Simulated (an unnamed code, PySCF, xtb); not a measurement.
Gas-phase reaction R1 → P1, each structure at its B3LYP-D3(BJ)/def2-TZVP stationary point, reached from a drawn start; harmonic modes at that level show minima.
R1, BClH6OSi (SMILES BO[SiH3].Cl) (charge 0, multiplicity 1):
```tsv
atom	x (Å)	y (Å)	z (Å)
Si	-1.3521	0.2814	0.3128
O	0.2790	0.0234	0.0184
B	1.3973	0.5690	0.5563
H	-1.9291	-1.0057	0.7425
H	-1.9605	0.7304	-0.9532
H	-1.4959	1.3077	1.3663
H	1.2976	1.4008	1.4101
H	2.4509	0.1898	0.1482
Cl	0.6900	-2.2004	-2.2636
H	0.6227	-1.2963	-1.3379
```
P1, BClH6OSi (SMILES BCl.O[SiH3]) (charge 0, multiplicity 1):
```xyz
10

Cl    -1.017    -1.409     1.228
B     -1.389    -0.603    -0.367
H     -1.500    -1.342    -1.290
H     -2.011     0.406    -0.289
Si     1.160     0.442    -0.204
O      0.866     1.190     1.209
H      1.725     1.438    -1.129
H     -0.140    -0.001    -0.899
H      1.939    -0.805    -0.121
H      0.365     0.684     1.862
```

```csv
level,reaction energy (kcal/mol),"minus MP2/CBS(aug-cc-pV(T+d)Z, aug-cc-pV(Q+d)Z) + ΔCCSD(T)/aug-cc-pV(T+d)Z"
GFN1-xTB,7.90,-2.32
HF/aug-cc-pV(D+d)Z,17.73,7.52
HF/aug-cc-pV(T+d)Z,19.99,9.77
HF/aug-cc-pV(Q+d)Z,20.20,9.98
PBE/def2-TZVPPD,5.87,-4.35
PBE-D3(BJ)/def2-TZVPPD,4.93,-5.29
PBE-D4/def2-TZVPPD,5.06,-5.15
BLYP/def2-TZVPPD,12.36,2.14
BLYP-D3(BJ)/def2-TZVPPD,10.05,-0.17
BLYP-D4/def2-TZVPPD,10.40,0.18
revPBE-D4/def2-TZVPPD,5.22,-5.00
r2SCAN-D3(BJ)/def2-TZVPPD,6.25,-3.96
r2SCAN-D4/def2-TZVPPD,6.31,-3.91
B3LYP/def2-TZVPPD,12.50,2.28
B3LYP-D3(BJ)/def2-TZVPPD,10.60,0.38
B3LYP-D4/def2-TZVPPD,11.10,0.88
PBE0/def2-TZVPPD,7.02,-3.19
PBE0-D3(BJ)/def2-TZVPPD,6.24,-3.98
PBE0-D4/def2-TZVPPD,6.40,-3.82
BHLYP/def2-TZVPPD,13.98,3.77
BHLYP-D3(BJ)/def2-TZVPPD,12.36,2.14
BHLYP-D4/def2-TZVPPD,12.84,2.63
M06-2X/def2-TZVPPD,9.39,-0.82
CAM-B3LYP/def2-TZVPPD,13.11,2.89
CAM-B3LYP-D4/def2-TZVPPD,12.50,2.28
wB97M-V/def2-TZVPPD,9.50,-0.72
B2PLYP/def2-TZVPPD,11.94,1.72
B2PLYP-D3(BJ)/def2-TZVPPD,11.03,0.81
B2PLYP-D4/def2-TZVPPD,11.42,1.20
MP2/aug-cc-pV(D+d)Z,8.99,-1.23
MP2/aug-cc-pV(T+d)Z,9.82,-0.40
MP2/aug-cc-pV(Q+d)Z,9.56,-0.66
"MP2/CBS(aug-cc-pV(T+d)Z, aug-cc-pV(Q+d)Z)",9.22,-1.00
SCS-MP2/aug-cc-pV(D+d)Z,11.07,0.85
SCS-MP2/aug-cc-pV(T+d)Z,12.20,1.98
SCS-MP2/aug-cc-pV(Q+d)Z,11.95,1.74
CCSD/aug-cc-pV(D+d)Z,10.86,0.64
CCSD/aug-cc-pV(T+d)Z,12.20,1.98
CCSD(T)/aug-cc-pV(T+d)Z,10.83,0.61
"MP2/CBS(aug-cc-pV(T+d)Z, aug-cc-pV(Q+d)Z) + ΔCCSD(T)/aug-cc-pV(T+d)Z",10.22,0.00
```

 The comparison column counts from a level with limits of its own.

P less R. No zero-point or thermal terms. One arrangement of each flexible species, with no search for the lowest. No counterpoise correction.

Correlated levels freeze the cores. CBS(a, b) extrapolates the correlation energy as X⁻³ and adds the Hartree–Fock energy of set b.

Codes used: unnamed code (Gaussian orbitals); PySCF for M06-2X and the D3/D4 terms; xtb for the GFN methods. All values are computed, each at the level named.

The unnamed code is an electronic-structure program.
